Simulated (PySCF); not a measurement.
C₂H₉AlO, neutral, multiplicity 1. Atoms are numbered in the order given.

```xyz
13

Al     0.3948    -0.2628    -0.2046
H      1.7946    -0.0786    -0.9840
C      0.4654    -0.3864     1.7712
H      1.2093     0.2873     2.2344
H      0.7454    -1.4084     2.0845
H     -0.5124    -0.1832     2.2465
C     -1.0771    -1.1644    -1.1508
H     -2.0468    -1.0259    -0.6408
H     -0.9009    -2.2541    -1.2047
H     -1.1963    -0.8142    -2.1909
O     -0.1171     1.7285    -0.2955
H     -0.1268     2.1307     0.5851
H      0.5090     2.2389    -0.8288
```
Charge 0, spin multiplicity 1.

Coordinates come from a ωB97X-D3(BJ)/def2-SVP optimisation. The structure was generated by enumeration; whether it is a known compound was not checked.

Method: PySCF with PBE/pcSseg-1.

GIAO shieldings, no solvent; atoms listed in one row are averaged. δ = σ(ref) − σ: ¹H against TMS (σ = 31.49 ppm); ¹³C against TMS (σ = 182.0 ppm); ¹⁷O against H2O (σ = 334.3 ppm), references at their B3LYP-D3(BJ)/def2-TZVP geometries, non-relativistic.

Q: Estimate the chemical shifts. (The exact figures need the calculation; the answer reports its results.)

A: 
| nucleus | atoms | count | δ (ppm) |
|---|---|---|---|
| ¹H | H2 | 1 | 4.93 |
| ¹H | H13 | 1 | 2.88 |
| ¹H | H12 | 1 | 2.33 |
| ¹H | H8, H9, H10 | 3 | -0.26 |
| ¹H | H4, H5, H6 | 3 | -0.37 |
| ¹³C | C3, C7 | 2 | -8.1 |
| ¹⁷O | O11 | 1 | 35.8 |
